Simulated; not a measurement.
Species: Mc. Configuration: [Rn] 5f14 6d10 7s2 7p3 (a chosen configuration; the ground configuration is not known). Method: Dirac Kohn-Sham, LDA (Slater exchange, Perdew-Wang correlation), spin-unpolarised, spherical densities, finite nucleus; open shells fill j = l - 1/2 first; Fermi nuclear charge, rms radius 6.1 fm (estimated from 0.836 A^(1/3) + 0.57 fm); computed with a radial shooting solver on a logarithmic mesh with Libxc functionals.

Unscreened Slater integrals over Kohn-Sham orbitals (eV). Large and small components are both included.

\begin{tabular}{lr}
integral & value \\ \hline
F0(7p3/2,7p3/2) & 6.5355 \\
F2(7p3/2,7p3/2) & 3.4281 \\
F0(7p3/2,7p1/2) & 7.5923 \\
G2(7p3/2,7p1/2) & 3.1406 \\
F0(7p3/2,7s1/2) & 7.9591 \\
G1(7p3/2,7s1/2) & 2.9480 \\
F0(7p3/2,6d5/2) & 8.2758 \\
F2(7p3/2,6d5/2) & 2.4126 \\
G1(7p3/2,6d5/2) & 0.95057 \\
G3(7p3/2,6d5/2) & 0.76226 \\
F0(7p1/2,7p1/2) & 9.6169 \\
F0(7p1/2,7s1/2) & 10.502 \\
G1(7p1/2,7s1/2) & 6.9260 \\
F0(7p1/2,6d5/2) & 11.429 \\
G3(7p1/2,6d5/2) & 2.5704 \\
F0(7s1/2,7s1/2) & 11.734 \\
F0(7s1/2,6d5/2) & 13.203 \\
G2(7s1/2,6d5/2) & 4.6931 \\
F0(6d5/2,6d5/2) & 16.052 \\
F2(6d5/2,6d5/2) & 8.5514 \\
F4(6d5/2,6d5/2) & 5.7563 \\
\end{tabular}

Time and hardware: the calculation behind this took 0.23 s of wall time on one thread (processor not recorded).
